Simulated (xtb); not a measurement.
H3Al, charge +2, singlet, at a GFN2-xTB geometry of the parent state (such geometries of metal compounds can be far from the true shape) (a state made from the parent by changing its charge); GFN2-xTB in xtb.

Here is a job for xtb.
```
$ xtb mol.xyz --gfn 2 --chrg 2 --uhf 0 --json

# file mol.xyz
4

Al    -0.00000000    -0.00000000    -0.00000000
H      0.64279377    -0.45514932     1.33855567
H     -0.27575805     1.50677855    -0.25622634
H     -0.36703572    -1.05162922    -1.08232933
```

Output, abridged:

```
   ID    Z sym.   atoms
    1   13 Al     1
    2    1 H      2-4

           -------------------------------------------------
          |                Calculation Setup                |
           -------------------------------------------------

           -------------------------------------------------
          |                 G F N 2 - x T B                 |
           -------------------------------------------------

          ...................................................
          :                      SETUP                      :
          :.................................................:
          :  # basis functions                  13          :
          :  # atomic orbitals                  12          :
          :  # shells                            6          :
          :  # electrons                         4          :
          :  max. iterations                   250          :
          :  Hamiltonian                  GFN2-xTB          :
          :  restarted?                      false          :
          :  GBSA solvation                  false          :
          :  PC potential                    false          :
          :  electronic temp.          300.0000000     K    :
          :  accuracy                    1.0000000          :
          :  -> integral cutoff          0.2500000E+02      :
          :  -> integral neglect         0.1000000E-07      :
          :  -> SCF convergence          0.1000000E-05 Eh   :
          :  -> wf. convergence          0.1000000E-03 e    :
          :  Broyden damping             0.4000000          :
          :  net charge                          2          :
          :  unpaired electrons                  0          :
          ...................................................

 iter      E             dE          RMSdq      gap      omega  full diag
   1     -1.2201701 -0.122017E+01  0.230E+01    0.00       0.0  T
   2     -1.2271567 -0.698667E-02  0.142E+01    0.00       1.0  T
   3     -1.2271714 -0.146590E-04  0.514E-01    0.00       1.0  T
   4     -1.2275688 -0.397467E-03  0.570E-02    0.00       1.0  T
   5     -1.2275712 -0.231980E-05  0.291E-02    0.00       1.7  T
   6     -1.2275291  0.420551E-04  0.236E-01    0.00       1.0  T
   7     -1.2275718 -0.427325E-04  0.259E-03    0.00      19.3  T
   8     -1.2275718  0.445823E-09  0.219E-03    0.00      22.8  T
   9     -1.2275718  0.792284E-07  0.127E-02    0.00       3.9  T
  10     -1.2275718 -0.811294E-07  0.188E-05    0.00    2657.6  T
  11     -1.2275718 -0.190292E-12  0.118E-05    0.00    4223.1  T

   *** convergence criteria satisfied after 11 iterations ***

         :::::::::::::::::::::::::::::::::::::::::::::::::::::
         ::                     SUMMARY                     ::
         :::::::::::::::::::::::::::::::::::::::::::::::::::::
         :: total energy              -1.209230358049 Eh    ::
         :: gradient norm              0.049719489432 Eh/a0 ::
         :: HOMO-LUMO gap              0.000000106535 eV    ::
         ::.................................................::
         :: SCC energy                -1.227571816399 Eh    ::
         :: -> isotropic ES            0.556330201068 Eh    ::
         :: -> anisotropic ES         -0.021434162857 Eh    ::
         :: -> anisotropic XC         -0.004531049226 Eh    ::
         :: -> dispersion             -0.000198369366 Eh    ::
         :: repulsion energy           0.018341458350 Eh    ::
         :: add. restraining           0.000000000000 Eh    ::
         :: total charge               2.000000000000 e     ::
         :::::::::::::::::::::::::::::::::::::::::::::::::::::

           -------------------------------------------------
          |                Property Printout                |
           -------------------------------------------------

    * Orbital Energies and Occupations

         #    Occupation            Energy/Eh            Energy/eV
      -------------------------------------------------------------
         1        2.0000           -1.0739937             -29.2249
         2        1.0000           -0.9656889             -26.2777 (HOMO)
         3        1.0000           -0.9656889             -26.2777 (LUMO)
         4                         -0.7902868             -21.5048
         5                         -0.7901949             -21.5023
         6                         -0.7901949             -21.5023
         7                         -0.7841957             -21.3391
         8                         -0.7382884             -20.0899
         9                         -0.7382884             -20.0899
        10                          0.0376806               1.0253
        11                          0.3258526               8.8669
        12                          0.3258526               8.8669
      -------------------------------------------------------------
                  HL-Gap            0.0000000 Eh            0.0000 eV
             Fermi-level           -0.9656889 Eh          -26.2777 eV

     #   Z          covCN         q      C6AA      α(0)
     1  13 Al       2.640     0.897    83.137    18.619
     2   1 H        0.880     0.368     0.541     1.152
     3   1 H        0.880     0.368     0.541     1.152
     4   1 H        0.880     0.368     0.541     1.152

 Mol. C6AA /au·bohr⁶  :        126.657197
 Mol. C8AA /au·bohr⁸  :       9342.320344
 Mol. α(0) /au        :         22.074180

Wiberg/Mayer (AO) data.
largest (>0.10) Wiberg bond orders for each atom

 ---------------------------------------------------------------------------
     #   Z sym  total        # sym  WBO       # sym  WBO       # sym  WBO
 ---------------------------------------------------------------------------
     1  13 Al   1.406 --     4 H    0.469     3 H    0.469     2 H    0.469
     2   1 H    0.472 --     1 Al   0.469
     3   1 H    0.472 --     1 Al   0.469
     4   1 H    0.472 --     1 Al   0.469
 ---------------------------------------------------------------------------

Topologies differ in total number of bonds
Writing topology from bond orders to xtbtopo.mol

molecular dipole:
                 x           y           z       tot (Debye)
 q only:       -0.000       0.000       0.000
   full:       -0.000       0.000      -0.000       0.000
molecular quadrupole (traceless):
                xx          xy          yy          xz          yz          zz
 q only:       -3.522      -0.634       2.307       2.616       0.281       1.215
  q+dip:       -4.230      -0.762       2.771       3.142       0.338       1.459
   full:       -0.940      -0.169       0.616       0.698       0.075       0.324

           -------------------------------------------------
          | TOTAL ENERGY               -1.209230358049 Eh   |
          | GRADIENT NORM               0.049719489432 Eh/α |
          | HOMO-LUMO GAP               0.000000106535 eV   |
           -------------------------------------------------

normal termination of xtb
```
